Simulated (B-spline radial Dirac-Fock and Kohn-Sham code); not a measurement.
In the model described below, an L3 (2p3/2) vacancy in the Sg⁶⁺ ion, [Rn] 5f14 (predicted ground configuration), lives for 0.053 fs, which corresponds to a natural width of 12.3 eV. Out of 1000 such holes, about 560 decay by emitting a photon and the rest by ordinary Auger emission. The strongest X-ray line is Lα1 (L3-M5) at 18623.6 eV, with 65 % of the radiative rate. The strongest electron group is L3-M4M5 near 12782 eV, with 17 % of the non-radiative rate.

Input of the calculation (task.json; shells as n, l, electrons):

```json
{"items": [{
  "Z": 106,
  "q": 6,
  "cfg": [[1, 0, 2], [2, 0, 2], [2, 1, 6], [3, 0, 2], [3, 1, 6], [3, 2, 10], [4, 0, 2], [4, 1, 6], [4, 2, 10], [4, 3, 14], [5, 0, 2], [5, 1, 6], [5, 2, 10], [5, 3, 14], [6, 0, 2], [6, 1, 6]],
  "A": 269,
  "rrms": 5.9666,
  "do": ["binding", "quiet", "decay"],
  "holes": ["K", "L1", "L2", "L3", "M1", "M2", "M3", "M4", "M5", "N1", "N2", "N3", "N4", "N5", "N6", "N7"]
}]}
```

Command: `python xray_run.py task.json out`

Method: one-electron (LDA, Dirac) transition rates at Dirac-Fock energies. Computed with a B-spline atomic structure program.
